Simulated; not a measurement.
Program: an electronic-structure code.

Input:

```yaml
crystal:
  periodic: [false, false, false]
  atoms:
    - { symbol: O, position_ang: [0.2719, 1.2066, 0.1865] }
    - { symbol: C, position_ang: [-0.0651, -0.0704, 0.5412] }
    - { symbol: Cl, position_ang: [1.3966, -0.8468, 1.1021] }
    - { symbol: Te, position_ang: [-0.7429, -1.1452, -1.1515] }
    - { symbol: H, position_ang: [-0.6478, 1.6655, -0.053] }
    - { symbol: H, position_ang: [-0.8118, -0.0706, 1.3616] }
    - { symbol: H, position_ang: [0.6603, -0.807, -2.0327] }
basis:
  gaussian: { orbitals: def2-SVP }
hamiltonian:
  xc: pbe0
neb:
  order_check: false
  images: 5
  f_tol: 0.05
  max_iterations: 8
  initial_path: idpp
  final_atoms:
    - { symbol: H, position_ang: [-0.86291, -2.59424, -0.28794] }
    - { symbol: H, position_ang: [-0.8118, -0.0706, 1.3616] }
    - { symbol: H, position_ang: [-0.6478, 1.6655, -0.053] }
    - { symbol: Te, position_ang: [-0.7429, -1.1452, -1.1515] }
    - { symbol: Cl, position_ang: [1.3966, -0.8468, 1.1021] }
    - { symbol: C, position_ang: [-0.0651, -0.0704, 0.5412] }
    - { symbol: O, position_ang: [0.2719, 1.2066, 0.1865] }
```

Command:

```bash
$ dft run input.yaml --threads 1 --pin off --max-ram 2048MiB --backend cpu --events-out ev --progress --plain --runs-dir out
```

**Question.** Does this input run?

**Answer.** The input was rejected before any iteration.

```
Error: 6 input errors — fix all and re-run
  1. invalid value for `neb.final_atoms`: atom 0 is H but atom 0 of crystal.atoms is O — the final endpoint must list the same atoms in the same order
  2. invalid value for `neb.final_atoms`: atom 1 is H but atom 1 of crystal.atoms is C — the final endpoint must list the same atoms in the same order
  3. invalid value for `neb.final_atoms`: atom 2 is H but atom 2 of crystal.atoms is Cl — the final endpoint must list the same atoms in the same order
  4. invalid value for `neb.final_atoms`: atom 4 is Cl but atom 4 of crystal.atoms is H — the final endpoint must list the same atoms in the same order
  5. invalid value for `neb.final_atoms`: atom 5 is C but atom 5 of crystal.atoms is H — the final endpoint must list the same atoms in the same order
  6. invalid value for `neb.final_atoms`: atom 6 is O but atom 6 of crystal.atoms is H — the final endpoint must list the same atoms in the same order
```

Time and hardware: the PBE0/def2-SVP path search behind this (7 atoms in its input) lasted 0.04 s of wall time on one thread of Intel Xeon at 2.7 GHz. The host was shared with other jobs. The program was a development build.
